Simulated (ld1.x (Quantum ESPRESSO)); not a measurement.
**Mg (Z = 12): PAW pseudisation with PBE, non-relativistic reference atom.**

ld1.x (Quantum ESPRESSO) 7.5 was run on this input:

```
&input
   title='Mg', zed=12., rel=0, dft='PBE', iswitch=3,
   config='[Ne] 3s2 3p0 3d-2',
   nld=3, rlderiv=2.95, eminld=-2.0, emaxld=5.0, deld=0.02
 /
 &inputp
   pseudotype=3, lpaw=.true., tm=.true., lloc=-1, rcloc=1.60,
   nlcc=.true., new_core_ps=.true., rcore=1.25,
   which_augfun='PSQ', rmatch_augfun_nc=.true.,
   file_pseudopw='Mg.UPF', file_wfcaegen='ae.wfc', file_wfcncgen='nc.wfc', file_beta='beta', file_chi='chi', file_wfcusgen='us.wfc'
 /
5
3S  1  0   2.00   0.00  1.70  2.05  0.0
3S  1  0   0.00   0.05  1.70  2.05  0.0
3P  2  1   0.00   0.00  2.20  2.65  0.0
3P  2  1   0.00   0.85  2.20  2.65  0.0
3D  3  2  -2.00   0.05  2.45  2.70  0.0
 &test
   configts(1)='3s2 3p0'
 /
```

Command:

```bash
ld1.x < Mg.in > Mg.out
```

Resulting log (shortened: banner, matrices, multipoles, cross overlaps and the repeated all-electron block are left out):

```
[... start of the log left out ...]
     s(2S/2S) =  1.000000  <r> =   0.6989  <r2> =    0.5884  r(max) =   0.5502
     s(2P/2P) =  1.000000  <r> =   0.6897  <r2> =    0.6117  r(max) =   0.4796
     s(3S/3S) =  1.000000  <r> =   3.1553  <r2> =   11.6883  r(max) =   2.5602
     s(3P/3P) =  1.000000  <r> =   4.5885  <r2> =   25.4495  r(max) =   3.4559

     ------------------------ End of All-electron run ------------------------

     --------------------- Generating PAW atomic setup --------------------

      Generating local potential from pseudized AE potential:
      Matching radius rcloc =   1.6000

      Local pseudo, rcloc= 1.592 Estimated cut-off energy=     9.64 Ry

      Computing core charge for nlcc:

       r > 1.26 : true rho core
      Core charge pseudized with two Bessel functions
      Integrated core pseudo-charge :   5.27
      Wfc-us  3S rcutus= 2.044  Estimated cut-off energy=    28.88 Ry
      Wfc-us  3S rcutus= 2.044  Estimated cut-off energy=    10.49 Ry
      Wfc-us  3P rcutus= 2.625  Estimated cut-off energy=    10.45 Ry
      Wfc-us  3P rcutus= 2.625  Estimated cut-off energy=    12.18 Ry
      Wfc-us  3D rcutus= 2.691  Estimated cut-off energy=    14.28 Ry

     Required augmentation: PSQ   radius:    2.700000

     Q pseudized with Bessel functions
     Expected ecutrho=     101.3260 due to l1=  0   l2=  1

 %%%%%%%%%%%%%%%%%%%%%%%%%%%%%%%%%%%%%%%%%%%%%%%%%%%%%%%%%%%%%%%%%%%%%%%%%%%%%%
     Error in routine new_paw_hamiltonian (1):
     negative rho
 %%%%%%%%%%%%%%%%%%%%%%%%%%%%%%%%%%%%%%%%%%%%%%%%%%%%%%%%%%%%%%%%%%%%%%%%%%%%%%

     stopping ...
```

The run stopped because the spherical valence density built from the smooth waves and the augmentation charge turned negative at some radius.

The run took about 0.12 s on one core of a shared server CPU.
